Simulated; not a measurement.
The numbers below are computed, except where a source is named.
Species: Fr+. Configuration: [Rn].

Code: a radial shooting solver on a logarithmic mesh with Libxc functionals. Model: Dirac Kohn-Sham, PBEsol, spin-unpolarised, spherical densities, point nucleus.

Energy parts (hartree):
part                       energy
total                 -24322.3794
kinetic                29019.9457
electron-nucleus      -62119.8985
Hartree                 9204.1963
exchange-correlation    -426.6230

Orbitals (lengths in bohr, moments of r in powers of bohr; <r^-3> diverges for s and p1/2):
orbital  occ.  eigenvalue (hartree)  <r^-3>       <r^4>      <r^2>  small-component weight
1s1/2       2             -3718.420       -   2.621e-07  0.0003053                1.12e-01
2s1/2       2             -679.7004       -  0.00003658   0.004541                2.61e-02
2p1/2       2             -654.1094       -  0.00002127   0.003165                2.62e-02
2p3/2       4             -547.2163   28860  0.00003696   0.004338                2.26e-02
3s1/2       2             -167.7608       -    0.001309    0.02938                8.88e-03
3p1/2       2             -156.1774       -    0.001123    0.02655                8.83e-03
3p3/2       4             -131.9234    6986    0.001682    0.03277                7.78e-03
3d3/2       4             -113.2480    1236    0.001082    0.02478                7.67e-03
3d5/2       6             -108.1948   980.4    0.001218    0.02645                7.40e-03
4s1/2       2             -40.70896       -     0.02756     0.1384                3.14e-03
4p1/2       2             -35.59140       -     0.02854     0.1392                3.04e-03
4p3/2       4             -29.45213    1781     0.04163     0.1685                2.64e-03
4d3/2       4             -21.20663   291.0     0.04561     0.1711                2.43e-03
4d5/2       6             -20.06488   225.1     0.05082     0.1808                2.33e-03
4f5/2       6              -9.28197   52.91     0.06268     0.1840                1.98e-03
4f7/2       8              -9.00196   49.84     0.06622     0.1892                1.94e-03
5s1/2       2              -8.30667       -      0.5619     0.6299                9.35e-04
5p1/2       2              -6.42806       -      0.7091     0.7001                8.44e-04
5p3/2       4              -5.10932   379.5       1.061     0.8548                7.11e-04
5d3/2       4              -2.40642   47.54       2.188      1.181                5.24e-04
5d5/2       6              -2.22367   36.12       2.498      1.260                4.95e-04
6s1/2       2              -1.23459       -       17.86      3.485                1.93e-04
6p1/2       2              -0.76600       -       34.08      4.713                1.41e-04
6p3/2       4              -0.59534   46.93       57.30      6.087                1.09e-04

The highest occupied level is 6p3/2 at -16.200 eV. Summed over all electrons, <r^2> = 65.26 bohr^2, which gives a Langevin (diamagnetic) susceptibility term of -51.7 x 10^-6 cm^3/mol.

The calculation behind this took 0.24 s of wall time on one thread (processor not recorded).
